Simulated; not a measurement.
The numbers below are computed, except where a source is named.
Correlation energies from several functionals, in hartree. Species: Mn22+ [He] 2s1; Rn [Rn]; Si13+ 1s1; F2+ [He] 2s2 2p3; Yb2+ [Xe] 4f14. Level of theory: non-relativistic Kohn-Sham, exchange-only LDA, spin-polarised, spherical densities, point nucleus (a radial shooting solver on a logarithmic mesh with Libxc functionals). Every spin shell is full or empty, so the densities are truly spherical. Functionals are evaluated on that one density, not self-consistently.

functional      Mn22+       Rn       Si13+       F2+     Yb2+
PW92         -0.31098  -8.9884   -0.054504  -0.48556  -7.0446
VWN5         -0.31189  -9.0240   -0.054422  -0.48838  -7.0743
Wigner       -0.11870  -4.6449           0  -0.27772  -3.6929
Chachiyo     -0.30783  -8.8918   -0.054114  -0.46960  -6.9642
PBE         -0.058823  -5.3191  -0.0061201  -0.19345  -4.0921
LYP         -0.091240  -4.6673           0  -0.21793  -3.6912
PW91        -0.084288  -5.7020  -0.0097040  -0.21715  -4.3983
OP (B88)    -0.088960  -4.5770           0  -0.22002  -3.6182
TPSS        -0.057216  -5.3168           0  -0.19886  -4.0915
revTPSS     -0.059172  -5.3626           0  -0.20621  -4.1272
r2SCAN      -0.061952  -5.3653           0  -0.19696  -4.1664
B95          -0.11097  -6.6031           0  -0.22115  -5.0809
Tao-Mo      -0.041576  -5.2000           0  -0.16696  -3.9956

Timing: 5 timed runs behind this took 0.05 to 0.32 s of wall time each (median 0.09 s), on one thread (processor not recorded).
